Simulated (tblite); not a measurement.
C₂H₁₃N₂PSi₂.
Cartesian coordinates in Å at the GFN2-xTB level; atoms count from 1:
```xyz
20
C2H13N2PSi2 angstrom
C     -1.087   -0.767   -1.595
P     -0.795   -0.230    0.150
C     -1.482    1.489    0.148
N     -1.270   -1.187    1.282
N      0.851   -0.066    0.335
Si     1.421   -0.802    1.830
Si     1.830    0.604   -0.932
H     -0.603   -1.734   -1.726
H     -0.706   -0.061   -2.328
H     -2.162   -0.894   -1.735
H     -1.036    2.122   -0.613
H     -1.294    1.913    1.134
H     -2.559    1.434   -0.012
H     -2.268   -1.336    1.311
H      1.254   -2.248    1.776
H      2.848   -0.462    1.826
H      0.757   -0.153    2.952
H      2.062   -0.390   -1.988
H      1.157    1.770   -1.518
H      3.077    1.008   -0.299
```

Calculated harmonic vibrations of the isolated species, GFN2-xTB (tblite), most abundant isotopes, no scaling. The method is semi-empirical: single wavenumbers can be off by several per cent or more. Modes of hydrogen on silicon can be 10 to 20 % off. One conformer, not necessarily the lowest.

Harmonic wavenumbers (cm⁻¹): 38.2, 103.6, 125.5, 149.2, 156.7, 180.7, 188.2, 209.0, 225.6, 246.1, 284.9, 300.4, 325.2, 374.3, 484.5, 574.1, 582.4, 586.6, 613.9, 670.1, 697.9, 745.7, 759.5, 772.5, 778.3, 780.7, 791.0, 801.9, 811.5, 832.6, 862.9, 904.2, 965.2, 1020.5, 1196.4, 1303.9, 1307.6, 1429.9, 1437.7, 1438.8, 1447.3, 2202.0, 2216.9, 2227.7, 2308.7, 2314.7, 2318.3, 2981.6, 2986.0, 2994.6, 2996.8, 3015.7, 3027.0, 3417.8.

A = 1659, B = 1395, C = 977.3 MHz; mass 152.035 u (most abundant isotopes); point group C1, symmetry number 1.

Question: What is the zero-point energy?

Answer: Half the sum of the wavenumbers: 31257 cm⁻¹ = 373.91 kJ/mol.

Question: Entropy at 298.15 K, 1 bar (ideal gas, RRHO, classical rotation)?

Answer: Translation 171.51, rotation 122.77, vibration 160.82: S = 455.1 J/(mol K).

Question: And Cp and H(298.15 K) − H(0)?

Answer: Cp = 206.12 J/(mol K), of which vibrations give 172.86 (their classical limit is 54 R = 449.0); H(298.15 K) − H(0) = 36.19 kJ/mol without the zero-point energy, 26.28 from vibrations.

Question: What must be added to the electronic energy to get the Gibbs energy at 298.15 K and 1 bar?

Answer: ZPE + [H(298.15 K) − H(0)] − T·S = 373.91 + 36.19 − 135.69 = 274.41 kJ/mol.

Question: Blend soft modes into free rotors: weight 1/[1 + (100 cm⁻¹/ν̃)⁴] for the oscillator and the rest for a rotor with moment μB/(μ + B), μ = h/(8π²ν), B = 10⁻⁴⁴ kg m². What vibrational entropy results?

Answer: 152.80 J/(mol K) in place of 160.82, which changes −T·S at 298.15 K by +2.39 kJ/mol.

Hindered rotation and anharmonicity are outside this model. Other conformers, if any are populated, would add a mixing term that is left out. The structure is chiral; the term R ln 2 for an equal mix with its mirror image is left out.

On Arm Neoverse V2, one thread, shared host, this took 0.76 s wall. This covers the Hessian and the dipole derivatives.
